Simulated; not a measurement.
Job for the program: U-CCSD(T)/def2-TZVPP on AsF+, 2S+1 = 2, a spin state set in the input, which need not be the lowest, a point of a bond scan (R = 1.666 Å). Charge +1.

Input:
```yaml
crystal:
  periodic: [false, false, false]
  atoms:
    - {symbol: F, position_ang: [0.00000000, 0.00000000, 0.00000000]}
    - {symbol: As, position_ang: [0.00000000, 0.00000000, 1.66582900]}
basis:
  gaussian:
    orbitals: def2-TZVPP
    pivot_positions_ang: [[0.00000000, 0.00000000, 0.00000000], [0.00000000, 0.00000000, 1.66582900]]
total_charge: 1
magnetization: {spin_polarized: true, initial_magnetization: 1}
correlation: {method: ccsd_t, electrons: valence}
output: {orbitals: {seedname: ./end}}
```

It printed:

```
WARN dft: RAYON_NUM_THREADS=2 ignored (pool sized by the plan → 2); use --threads N
Functional definition: HF
integrals: 0.09 GiB planned
554 factors; integrals over basis functions are off by at most 4.0e-4 eV
mean field: 0.20 GiB planned
mean field evaluation 1: about -63486.0199 eV, gradient 4.9e1 eV
mean field evaluation 2: about -63486.0217 eV, gradient 4.9e1 eV
mean field evaluation 4: about -63493.6424 eV, gradient 3.4e0 eV
mean field evaluation 8: about -63493.7241 eV, gradient 1.8e-1 eV
mean field evaluation 16: about -63493.7101 eV, gradient 1.2e0 eV
mean field evaluation 32: about -63490.5262 eV, gradient 8.8e0 eV
mean field evaluation 64: about -63488.6919 eV, gradient 2.0e-3 eV
mean field evaluation 96: about -63487.6011 eV, gradient 1.0e1 eV
mean field evaluation 128: about -63490.4966 eV, gradient 5.6e0 eV
mean field evaluation 160: about -63486.8797 eV, gradient 4.7e-4 eV
mean field evaluation 192: about -63484.9960 eV, gradient 1.8e-2 eV
mean field evaluation 224: about -63484.5038 eV, gradient 7.5e0 eV
mean field evaluation 256: about -63484.6627 eV, gradient 1.8e0 eV
mean field evaluation 288: about -63486.3236 eV, gradient 4.6e0 eV
mean field -63493.72469412 eV, -2333.3513449166 hartree, gradient 2.7e-6 eV, S^2 0.764394; 2 other end points of the search recorded, 0 dependent functions left out
10 core orbitals not correlated
reference -63493.72469412 eV, -2333.3513449166 hartree; 11, 10 occupied and 58, 59 virtual orbitals, 554 factors
second order -12.39017114 eV of doubles, -0.00000000 eV of singles
coupled cluster: 0.30 GiB planned
cycle   1  -11.99881327 eV  change    3.9e-1 eV  update   1.1e-1
cycle   2  -12.36801151 eV  change   -3.7e-1 eV  update   4.2e-2
cycle   3  -12.48936445 eV  change   -1.2e-1 eV  update   2.4e-2
cycle   4  -12.47790238 eV  change    1.1e-2 eV  update   7.6e-3
cycle   5  -12.47456873 eV  change    3.3e-3 eV  update   3.4e-3
cycle   6  -12.47651186 eV  change   -1.9e-3 eV  update   1.2e-3
cycle   7  -12.47639180 eV  change    1.2e-4 eV  update   4.6e-4
cycle   8  -12.47627365 eV  change    1.2e-4 eV  update   1.1e-4
cycle   9  -12.47630493 eV  change   -3.1e-5 eV  update   4.5e-5
cycle  10  -12.47630372 eV  change    1.2e-6 eV  update   1.6e-5
perturbative correction -0.44409764 eV, -0.0163202874 hartree
Total energy: -63506.64509548 eV, -2333.8261609090 hartree
```

The run converged.

Cost: very roughly 16 core-seconds.
